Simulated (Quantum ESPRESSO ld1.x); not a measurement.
Input file for ld1.x (Quantum ESPRESSO 7.5):

```
 &input
    atom='Li',
    iswitch=1,
    rel=2,
    dft='SLA-VWN',
    config='[He]',
    cau_fact=171.295,
    rel_dist='average',
    verbosity='high',
    lsmall=.true.,
    prefix='ld1',
    max_out_wfc=37,
    file_charge='ld1.rho',
 /
```

It prints:

```
     Program LD1 v.7.5 starts

     --------------------------- All-electron run ----------------------------

     dirac relativistic calculation

     atomic number is  3.00
     dft =SLA-VWN   lsd =0 sic =0 latt =0  beta=0.20 tr2=1.0E-14
     Exchange-correlation= SLA-VWN
                           (   1   2   0   0   0   0   0)
     mesh =1713 r(mesh) =  99.22477 a.u. xmin = -8.00 dx = 0.00800
     1 Ry =  13.60569312 eV, c = 171.29500000

     n l j   nl                  e(Ry)          e(Ha)          e(eV)
     Spin orbit split results
     1 0 0.5 1S 1( 2.00)      -4.380789577      -2.190394789    -59.6036786
     Averaged results
     1 0     1S 1( 2.00)      -4.380789577      -2.190394789    -59.6036786

     final scf error:  1.1E-15 reached in  12 iterations

     Etot =     -14.286628 Ry,      -7.143314 Ha,    -194.379482 eV

     Ekin =      14.116538 Ry,       7.058269 Ha,     192.065289 eV
     Encl =     -31.829895 Ry,     -15.914947 Ha,    -433.067779 eV
     Eh   =       6.488173 Ry,       3.244087 Ha,      88.276092 eV
     Exc  =      -3.061445 Ry,      -1.530723 Ha,     -41.653084 eV

     normalization and overlap integrals

     s(1S/1S) =  1.000000  <r> =   0.5847  <r2> =    0.4682  r(max) =   0.3640
     LC norm =  0.99993987 + SC norm =  0.00006013 =  1.00000000

     LC charge =  1.99987974 + SC charge =  0.00012026 =  2.00000000

     ------------------------ End of All-electron run ------------------------
```

Run on one thread of a shared host, so times are rough (Intel(R) Xeon(R) Processor @ 2.60GHz): 0.54 s of CPU time, 0.56 s wall, 12 iterations on 1713 mesh points.
